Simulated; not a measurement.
Species: Mo3+. Configuration: [Kr] 4d3 (the NIST ground configuration).

Method: scalar-relativistic Kohn-Sham, PBE, spin-polarised, spherical densities, point nucleus; open shells are filled with parallel spins first (spin-orbit coupling, left out, can overturn this in heavy ions); computed with a radial shooting solver on a logarithmic mesh with Libxc functionals.

Energy parts (eV):
total: -110121.340
kinetic: 113548.571
electron-nucleus: -264139.589
Hartree: 43805.830
exchange-correlation: -3336.152

Orbitals (lengths in bohr, moments of r in powers of bohr):
orbital  occ.  eigenvalue (eV)      <r^4>
1s down     1        -19855.29  7.208e-06
1s up       1        -19855.28  7.208e-06
2s up       1        -2832.635   0.001335
2s down     1        -2832.241   0.001335
2p up       3        -2535.707  0.0009572
2p down     3        -2535.415  0.0009569
3s up       1        -509.2604    0.06875
3s down     1        -509.0583    0.06868
3p up       3        -411.9835    0.07598
3p down     3        -411.7545    0.07584
3d up       5        -253.8103    0.08345
3d down     5        -253.4478    0.08305
4s up       1         -97.1763      2.798
4s down     1         -95.0018      2.748
4p up       3         -70.9924      4.392
4p down     3         -68.6012      4.342
4d up       3         -33.9454      15.63
4d down     0         -31.3893      16.40
5s up       0         -27.2979      92.48
5s down     0         -25.4705      95.86
5p up       0         -21.1415      166.2

The highest occupied level is 4d up at -33.945 eV. For comparison, the ionisation energy in NIST's Atomic Spectra Database is 40.3 eV (semi-empirical). In exact Kohn-Sham theory the highest level is minus the ionisation energy, but local and semilocal functionals leave it too shallow, through self-interaction and a potential that decays too fast; potentials with the right tail come closer. The density falls to 0.001 e/bohr^3 at r = 3.28 bohr. Spin moment in Bohr magnetons: 3. Summed over all electrons, <r^2> = 25.76 bohr^2, which gives a Langevin (diamagnetic) susceptibility term of -20.4 x 10^-6 cm^3/mol.

The calculation behind this needed 0.28 s (wall time) on one thread (processor not recorded).
